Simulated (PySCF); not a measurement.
In(H)3(HOMe) (CH₇InO), SMILES CO.[InH3] (of its parts, which are bonded in the computed structure), neutral, multiplicity 1.

Coordinates come from a PBE0-D3(BJ)/def2-SVP optimisation. The def2 effective core potentials stand for the cores of In; spin–orbit coupling is left out.

Level of theory: HF/def2-TZVPD in PySCF.

```
Quantity                                                                                                        Result
---------------------------------------------------------------------------------------------  -----------------------
total energy                                                                                        -306.02372 hartree
highest occupied level                                                                                       -10.30 eV
lowest empty level                                                                                             1.11 eV
orbital gap                                                                                                   11.41 eV
dipole moment                                                                                                   3.97 D
quadrupole, principal values (traceless, Buckingham form, about the centre of nuclear charge)  -9.30, -4.15, 13.45 D·Å
mean static polarisability                                                                        58.9 bohr³ (8.73 Å³)
polarisability, principal values                                                                55.4, 59.2, 62.1 bohr³
```
